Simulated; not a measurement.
Reactions of C2H7BN2Si, SMILES `CB(N)[SiH2]C#N`.

Gas-phase electronic energies from the program, PBE0-D4/def2-TZVP geometries. CBS: MP2 limit from def2 TZ/QZ plus the TZ coupled-cluster correction, frozen cores. This one scheme is used for every species. Functionals use def2-TZVPP. B3LYP here is the variant with VWN-RPA as its local correlation; programs differ in this. Elements past krypton have def2 core potentials. For Ga, Ge, Te outer-core shells are correlated without core-valence functions, which leaves a few kJ/mol of doubt a bond. Scalar relativity is left out up to krypton. Each species was taken in one conformer, which may not be the lowest.

```
                                                                 reaction  CCSD(T)/CBS(def2) (kJ/mol)
      `CB(N)[SiH2]C#N` + `C[O][GeH3]` → `C[O][GeH2][C]#N` + `CB(N)[SiH3]`                          26
              `CB(N)[SiH2]C#N` + `[GaH3]` → `C[B](N)[GaH2]` + `N#C[SiH3]`                           9
                    `CB(N)[SiH2]C#N` + `CC#N` → `CB(C)N` + `N#C[SiH2]C#N`                           ?
`CB(N)[SiH2]C#N` + `[SiH3][SiH2]Cl` → `N#C[SiH2]Cl` + `CB(N)[SiH2][SiH3]`                           7
    `CB(N)[SiH2]C#N` + `[F][GaH][Cl]` → `CB(N)[SiH2]Cl` + `N#[C][GaH][F]`                          32
`CB(N)[SiH2]C#N` + `CO[SiH2][SiH3]` → `CB(N)[SiH2][SiH3]` + `CO[SiH2]C#N`                           ?
              `CB(N)[SiH2]C#N` + `FC[TeH]` → `CB(N)[TeH]` + `N#C[SiH2]CF`                         -76
                    `CB(N)[SiH2]C#N` + `COCO` → `CB(N)[SiH2]O` + `COCC#N`                           ?
                          `CB(N)[SiH2]C#N` + NH₃ → `CB(N)N` + `N#C[SiH3]`                         -90
                         `CB(N)[SiH2]C#N` + HCl → `CB(N)Cl` + `N#C[SiH3]`                         -99
```

Q: Fill in the missing values. (An estimate is asked.)

A: Computed: `CB(N)[SiH2]C#N` + `CC#N` → `CB(C)N` + `N#C[SiH2]C#N`: -39.1 kJ/mol; `CB(N)[SiH2]C#N` + `CO[SiH2][SiH3]` → `CB(N)[SiH2][SiH3]` + `CO[SiH2]C#N`: -11.8 kJ/mol; `CB(N)[SiH2]C#N` + `COCO` → `CB(N)[SiH2]O` + `COCC#N`: -59.6 kJ/mol.

Largest T1 diagnostic: 0.015, for `N#[C][GaH][F]`.

Wall times of runs on species here (2 to 15 atoms): PBE0-D4/def2-TZVPP single point (28 runs), 0.2 to 5.5 s each on 2 to 4 threads; PBE0-D4/def2-TZVP relaxation (28 runs), 0.65 to 86 s each on 2 to 4 threads; CCSD(T)/def2-TZVPP single point (28 runs), 0.25 s to 18 min each on 2 to 4 threads, plus one NVIDIA H100 GPU for 4 of the runs; PBE0-D4/def2-TZVP vibrational analysis (22 runs), 1.5 s to 5.5 min each on 2 to 4 threads. They ran on various AMD EPYC, Arm Neoverse and Intel Xeon processors (where recorded). Some hosts and some GPUs were shared, so the times are rough. The program was a development build.
